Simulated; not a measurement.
Total energies of `C=C/C(Cl)=N/[SiH3]`.

Z-matrix (Å, degrees):
```
Si
N 1 1.742
H 1 1.481 2 107.2
H 1 1.486 2 110.2 3 119.2
H 1 1.486 2 110.2 3 -119.2
C 2 1.244 1 128.8 3 179.8
C 6 1.462 2 123.6 1 -180.0
Cl 6 1.796 2 121.9 1 0.0
C 7 1.327 6 126.3 2 179.9
H 7 1.085 6 112.3 2 -0.0
H 9 1.083 7 120.5 6 180.0
H 9 1.083 7 121.7 6 0.0
```

Charge 0, multiplicity 1. The structure was optimised at the PBE0-D4/def2-TZVP level. It is one conformer, not always the lowest. Basis def2-TZVPP.

RPA on PBE orbitals: Hartree–Fock energy of these orbitals -919.97687 Eh, correlation -1.64451 Eh (frozen core).

```
             functional  energy without D4 (Eh)  D4 term (kJ/mol)
            LDA (SPW92)              -918.25614                 –
                    PBE              -921.88496             -30.9
                 revPBE              -922.25004             -94.6
                   BLYP              -922.37355             -68.2
                 r2SCAN              -922.28825              -7.8
                 B97M-V              -922.25014                 –
                   PBE0              -921.96078             -26.2
                  B3LYP              -922.48759             -49.9
                r2SCANh              -922.27484              -8.3
                r2SCAN0              -922.25627              -9.1
HSE06 (plane-wave form)              -921.93704             -24.5
                  BHLYP              -922.33762             -37.7
              CAM-B3LYP              -922.37210             -26.7
                LC-ωPBE              -922.09885                 –
                ωB97X-V              -922.27671                 –
                ωB97M-V              -922.32640                 –
                 B2PLYP              -922.04730                 –
               PBE-QIDH              -921.76384                 –
```

B3LYP takes the VWN-RPA correlation (the form of Gaussian; ORCA's B3LYP/G). HSE06 is the plane-wave form, built on full-range PBE exchange. The double hybrids freeze the cores in their second-order part.

LC-ωPBE has ω = 0.4 bohr⁻¹.

Wall-clock times of runs on this molecule (12 atoms): LC-wPBE/def2-TZVPP single point, 3.8 s; PBE0-D4/def2-TZVPP single point, 4.7 s; wB97X-V/def2-TZVPP single point, 12 s; wB97M-V/def2-TZVPP single point, 17 s; PBE0-D4/def2-TZVP relaxation, 69 s; PBE0-D4/def2-TZVP vibrational analysis, 4.5 min. They ran on 4 threads of Arm Neoverse V1. The hosts were shared with other jobs. The program was a development build.
